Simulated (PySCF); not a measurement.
H2Cl3NTi, quintet, at a GFN2-xTB geometry of the triplet, itself an excited state (such geometries of metal compounds can be far from the true shape) (an excited spin state: Ti(IV) is d0 here, so the ground state is expected to be a closed-shell singlet).

The PySCF input:
```python
from pyscf import gto, scf, dft

mol = gto.M(
    atom='''
Ti   -0.077443   -0.276581   -0.065696
Cl    1.955966    0.211574   -0.707327
Cl    0.105829   -0.034612    2.116002
Cl   -1.247596    1.168313   -1.245647
N    -1.252335   -1.772572   -0.147701
H    -1.195158   -2.697770   -0.574794
H    -2.176118   -1.679129    0.282538
''',
    basis='6-31g*',
    charge=0,
    spin=4,
    verbose=4,
)

mf = dft.UKS(mol)
mf.xc = 'pbe0'
mf = mf.density_fit(auxbasis='def2-universal-jkfit')
mf.kernel()
```

Task: What does this run give for the HOMO energy, nuclear repulsion energy, number of basis functions, Mulliken (on the basis functions themselves) charges in atom order, <S^2>, total energy?

Result: 
```yaml
HOMO energy: -3.72 eV
nuclear_repulsion_energy: 530.2507 Eh
number_of_basis_functions: 106
Mulliken (on the basis functions themselves) charges in atom order: Ti1 0.53, Cl2 -0.11, Cl3 -0.26, Cl4 -0.27, N5 -0.68, H6 0.40, H7 0.39
"<S^2>": 6.008
total_energy: -2285.1378 Eh
```

These values belong to an excited quintet, not to the molecule's ground state. The HOMO is the highest occupied alpha level, and it lies above the lowest empty beta level, a sign that a lower spin is favoured.

Task: Roughly what does it cost on one core?

Result: very roughly 40 core-seconds.
